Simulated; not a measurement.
Mt, configuration [Rn] 5f14 6d7 7s2 (a chosen configuration; the ground configuration is not known). Method: Dirac Kohn-Sham, PBE, spin-unpolarised, spherical densities, finite nucleus; open shells are shared between the two j in proportion to 2j + 1; Fermi nuclear charge, rms radius 6.02 fm (estimated from 0.836 A^(1/3) + 0.57 fm); computed with a radial shooting solver on a logarithmic mesh with Libxc functionals.

Normalised radial functions P(r) = r R(r) (large component), r in bohr:

```
   r/bohr * 6p1/2, o 5f7/2, + 6p3/2 (the largest magnitude, 1.25, reaches the edge; | marks zero, & curves that meet)
0.0004619                             &
0.0007524                             &*
 0.001216                             &*
 0.001981                             &*
 0.003227                             & *
 0.005257                             o+ *
 0.008496                             o + *
  0.01384                             o  + *
  0.02255                             o    &
  0.03644                             |& +
  0.05936                       *   + |  o
  0.09669                       + *   |       o
   0.1575                             |  +    *      o
   0.2546                             | *    +  o
   0.4147               &  +          |
   0.6756  o                          +          *
    1.092             o               |                     + *
    1.779                         o   |        *    +
    2.897                             o* +
     4.72                             &
    7.628                             &
    12.43                             &
```

6p1/2: eigenvalue -77.185 eV, 4 radial nodes at r = 0.0379, 0.115, 0.264, 0.573 bohr, <r> = 1.08 bohr, 90 % of the charge inside 1.54 bohr. 5f7/2: eigenvalue -47.119 eV, 1 radial node at r = 0.319 bohr, <r> = 0.787 bohr, 90 % of the charge inside 1.20 bohr. 6p3/2: eigenvalue -43.753 eV, 4 radial nodes at r = 0.0503, 0.140, 0.312, 0.675 bohr, <r> = 1.33 bohr, 90 % of the charge inside 1.91 bohr.

Time and hardware: the calculation behind this took 0.19 s on one thread (processor not recorded).
